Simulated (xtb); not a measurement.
xtb input:

```bash
xtb mol.xyz --gfn 1 --sp --chrg 0 --uhf 0
```
mol.xyz:
```
18

C      2.55019524    -0.17713440    -0.02550029
C      1.13854011    -0.64267488    -0.20346383
C      0.02169370     0.08751292    -0.23382089
C     -0.01830150     1.58444994    -0.09763968
C     -1.32054479    -0.58008564    -0.40971188
C     -2.24630246    -0.43967619     0.80422641
H      2.99502359    -0.62478543     0.86860053
H      3.17155275    -0.48860569    -0.87059676
H      2.63548184     0.90382861     0.07071613
H      1.02748482    -1.71829226    -0.31878792
H     -0.60572647     2.02427917    -0.90927340
H      0.96965149     2.03852763    -0.11485842
H     -0.50320171     1.88304900     0.83580681
H     -1.82215177    -0.15110559    -1.28533748
H     -1.16809339    -1.63987358    -0.62464721
H     -2.48756066     0.60418819     1.01043230
H     -1.77724524    -0.85805533     1.69709819
H     -3.18689703    -0.96750533     0.63630811
```

Problem. Predict the final energy.

Solution. -19.14952 Eh (GFN1-xTB).
